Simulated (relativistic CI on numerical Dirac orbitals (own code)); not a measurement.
# What each ingredient does to the levels of Mt LXVI

Base calculation: Dirac-Coulomb-Breit CI, separate exchange-only KLI orbitals for each configuration, model QED (radiative potential, 1s self-energy scaled to tabulated hydrogen-like ionisation energies), unscaled Slater integrals.

CI space (outside the closed core [Ar] 3d10): 4s²4p⁶4d⁸, 4s²4p⁶4d⁷4f, 4s²4p⁵4d⁹, 4s²4p⁵4d⁸4f, 4s4p⁶4d⁹, 4s4p⁶4d⁸4f, 4s²4p⁶4d⁷5s, 4s²4p⁶4d⁶4f5s, 4s²4p⁶4d⁷5p, 4s²4p⁵4d⁸5s, 4s²4p⁶4d⁷5f, 4s²4p⁶4d⁶5s5p, 4p⁶4d⁹4f, 4s²4p⁶4d⁷6p, 4s4p⁶4d⁸5p, 4p⁶4d⁹5p, 4p⁶4d¹⁰, 4p⁵4d¹⁰4f, 4p⁶4d⁹5s, 4p⁵4d¹⁰5s, 4p⁵4d⁹4f5s. Double excitations out of closed p, d and f shells are left out; levels of such configurations are missing from the list, as are those of other unlisted configurations, and high levels can miss mixing partners.

The lowest level and the first level of each name with at least 55 % of one term (blank where a level has no safe partner in the second run):

| Level | Base (eV) | Shift (eV) |
| --- | --- | --- |
| 4s²4p⁶4d⁸ ³F4 | 0.000 | 0.000 |
| 4s²4p⁶4d⁸ ¹S0 | 22.163 | -2.203 |
| 4s²4p⁶4d⁸ ³F3 | 131.114 | +0.126 |
| 4s²4p⁶4d⁸ ³P1 | 141.208 | -0.856 |
| 4s²4p⁶4d⁸ ¹G4 | 141.227 | -0.920 |
| 4s²4p⁶4d⁸ ³F2 | 267.587 | -0.271 |
| 4s²4p⁶4d⁸ ³P0 | 285.123 | -2.069 |
| 4s²4p⁶4d⁷4f ³D°1 | 369.557 | +0.172 |
| 4s²4p⁶4d⁷4f ³P°0 | 377.408 | -0.604 |
| 4s²4p⁵4d⁹ ³F°4 | 459.483 | +1.380 |
| 4s²4p⁶4d⁷4f ⁵D°0 | 494.961 | +0.811 |

At this charge energies of transitions that change n are usually good to better than 1 %, and those within a shell (Δn = 0) to a few per cent.

One thing was changed in a second run, which moved the levels as shown. Which?
A. configuration mixing switched off
B. Breit term removed
C. valence Slater integrals scaled by 0.9
D. QED terms removed

C. Valence Slater integrals scaled by 0.9. Scaling acts on the splittings between terms and on the mixing, and leaves the fine structure of pure LS terms nearly alone; in jj coupling it moves the levels of one term differently.

LS names give the leading component of a level, which can be under half, so a name can repeat, a term be missing and a line seem to break the LS rules.

Timing: of two timed runs behind this, the shorter needed 7.6 s of wall time and the longer 7.7 s, on one thread of Intel Xeon Platinum 8175M (Skylake/Cascade Lake). The hosts were shared with other jobs.
